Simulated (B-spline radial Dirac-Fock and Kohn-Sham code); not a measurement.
X-ray lines that fill the 2s vacancy in Fr⁷⁺

System: francium as Fr⁷⁺, configuration [Xe] 4f14 5d10 6s2.

Calculated with a radial atomic solver, using one-electron (LDA, Dirac) transition rates at Dirac-Fock energies.

```
       line  multipole  energy (eV)  width (meV)  share (%)
      L1-L2         E1        739.7        0.261     0.0142
      L1-L3         E1       3615.1         75.9       4.14
Lβ4 (L1-M2)         E1      14318.8          630       34.3
Lβ3 (L1-M3)         E1      14977.5          623       34.0
      L1-M4         E2      15509.0         26.0       1.41
      L1-M5         E2      15644.2         38.7       2.11
Lγ2 (L1-N2)         E1      17632.3          166       9.05
Lγ3 (L1-N3)         E1      17800.4          183       9.97
      L1-N4         E2      18038.2         4.10      0.223
      L1-N5         E2      18069.5         6.55      0.357
      L1-O2         E1      18462.8         37.6       2.05
Lγ4 (L1-O3)         E1      18498.7         41.9       2.28
      L1-O4         E2      18583.6        0.670     0.0365
      L1-O5         E2      18588.6         1.08     0.0590
```

The listed lines hold 100.0 % of the radiative rate. The radiative width is 1.84 eV in the length form and 1.85 eV in the velocity form; the two differ because the transition energies are not eigenvalue differences of the potential that gave the orbitals.
